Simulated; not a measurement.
The rutherfordium ion Rf7+, configuration [Rn] 5f11. All-electron calculation, scalar-relativistic Kohn-Sham, r2SCAN, spin-polarised, spherical densities, finite nucleus; open shells are filled with parallel spins first (spin-orbit coupling, left out, can overturn this in heavy ions); meta-GGA in the generalised Kohn-Sham scheme; Fermi nuclear charge, rms radius 5.95 fm (estimated from 0.836 A^(1/3) + 0.57 fm). Program: a radial shooting solver on a logarithmic mesh with Libxc functionals.

Normalised radial functions P(r) = r R(r), r in bohr:

| r | 5d down | 6s down |
|---|---|---|
| 0.001319 | 0.0001 | 0.1270 |
| 0.002031 | 0.0003 | 0.1514 |
| 0.003129 | 0.0011 | 0.1682 |
| 0.004781 | 0.0032 | 0.1646 |
| 0.007364 | 0.0095 | 0.1211 |
| 0.01134 | 0.0275 | 0.0195 |
| 0.01747 | 0.0749 | -0.1304 |
| 0.02691 | 0.1840 | -0.2426 |
| 0.04146 | 0.3797 | -0.1509 |
| 0.06386 | 0.5785 | 0.1843 |
| 0.09836 | 0.4518 | 0.3188 |
| 0.1515 | -0.2763 | -0.1995 |
| 0.2334 | -0.8277 | -0.3966 |
| 0.3595 | 0.0833 | 0.4887 |
| 0.5493 | 1.3387 | 0.3268 |
| 0.8461 | 1.0857 | -0.9773 |
| 1.303 | 0.2952 | -0.9556 |
| 2.007 | 0.0247 | -0.2437 |
| 3.092 | 0.0004 | -0.0134 |

5d down: eigenvalue -274.62 eV, 2 radial nodes at r = 0.132, 0.351 bohr, <r> = 0.681 bohr, 90 % of the charge inside 0.985 bohr. 6s down: eigenvalue -172.79 eV, 5 radial nodes at r = 0.0121, 0.0514, 0.133, 0.290, 0.611 bohr, <r> = 1.10 bohr, 90 % of the charge inside 1.55 bohr.

Time and hardware: the run behind this took 0.29 s on one thread (processor not recorded).
